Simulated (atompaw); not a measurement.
## Pseudopotential generation for Cd: PAW (atompaw), PBE, scalar-relativistic.

```json
{"Element": "Cd (Z = 48)", "Generator": "atompaw 4.2.0.5", "Type": "PAW", "Functional": "PBE", "Relativity": "scalar-relativistic", "Frozen core": "[Ar] 3d10", "Valence charge": "20", "Reference configuration": "4s2 4p6 4d9 5s0 5p0 (charge +3)", "Partial waves": "4s (bound): rc 1.25 bohr; 5s (bound, empty): rc 1.55 bohr; 4p (bound): rc 1.00 bohr; 5p (bound, empty): rc 1.55 bohr; 4d (bound): rc 1.40 bohr; 4d channel at -0.75 Ry: rc 1.55 bohr", "Local potential": "bessel scheme, radius 1.25 bohr", "Core correction": "smooth core density matched at 1.50 bohr", "Augmentation charge": "besselshape compensation charge, radius 1.30 bohr; PAW radius 1.55 bohr; waves and projectors: custom polynom vanderbiltortho"}
```

All-electron outer shells of the reference configuration (PBE, scalar-relativistic, ld1.x):

| shell | level (eV) | outermost node (bohr) | outermost maximum (bohr) |
| --- | --- | --- | --- |
| 3d | -429.71 | – | 0.27 |
| 4s | -141.44 | 0.43 | 0.79 |
| 4p | -102.27 | 0.43 | 0.84 |
| 4d | -45.82 | 0.41 | 0.97 |
| 5s | -32.26 | 1.05 | 2.05 |
| 5p | -24.21 | 1.16 | 2.38 |

Estimate the cutoffs (Ry, on a coarse ladder) from which the occupation-weighted sum of valence levels, in a spherical-Bessel basis at the reference potential, stays within 10 and 1 mRy of its value at 400 Ry.

90 Ry and 140 Ry.

Does the potential have ghost states?

No extra level below or beside the all-electron valence levels (s, p, d, f tested).

Is the overlap operator S = 1 + Σ q|β⟩⟨β| positive definite (Bessel basis up to 400 Ry)?

Yes: its lowest eigenvalue is 0.51 (s channel).

The atompaw run behind this took 2.5 s of wall time on one thread (processor not recorded).
